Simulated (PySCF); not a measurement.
C2H5O (SMILES C1C[OH+]1), charge +1, singlet, at a GFN2-xTB geometry; PySCF with R2SCAN/6-31G**.

This input is right and runs as meant.

PySCF was given this input:
```python
from pyscf import gto, scf, dft

mol = gto.M(
    atom='''
C    -0.04046149    0.72612472   -0.44062276
O     0.13213903    0.00998327    0.79933407
C    -0.00392786   -0.73449555   -0.42841980
H     0.84763084    1.27754798   -0.73314511
H    -0.97631255    1.25796217   -0.56708935
H    -0.91196936   -1.31448875   -0.54559744
H     0.91074188   -1.24564105   -0.71206477
H    -0.66086697   -0.00502153    1.37747944
''',
    basis='6-31g**',
    charge=1,
    verbose=4,
)

mf = dft.RKS(mol)
mf.xc = 'r2scan'
mf.kernel()
```

It converges to -154.00157 Eh.

Edit:
```diff
 mf.xc = 'r2scan'
-mf.kernel()
+mf.kernel
+print('E =', mf.e_tot)
```

Problem. What happens when this is run?

Solution. mf.kernel was named but not called. No SCF is run; the script ends without an error and prints an energy of 0.

Edit:
```diff
-H     0.91074188   -1.24564105   -0.71206477
```

Problem. What does the program do after this edit?

Solution. The line of atom 7 (H) was lost. The program stops before any SCF cycle: `RuntimeError: Electron number 23 and spin 0 are not consistent`.

Edit:
```diff
 ''',
-    basis='6-31g**',
+    basis='6-3g**',
     charge=1,
```

Problem. What does the program do after this edit?

Solution. The basis name is misspelt as 6-3g**. The program stops before any SCF cycle: `pyscf.lib.exceptions.BasisNotFoundError: 6-3g**`.

Edit:
```diff
 mf.xc = 'r2scan'
+mf.max_cycles = 200
+mf.conv_tol = 1e-2
 mf.kernel()
```

Problem. What happens when this is run?

Solution. mf.max_cycles is no attribute (max_cycle is), and conv_tol is loose. The run ends without an error and gives nearly the same energy, 6.0 µEh from the correct input's -154.00157 Eh.
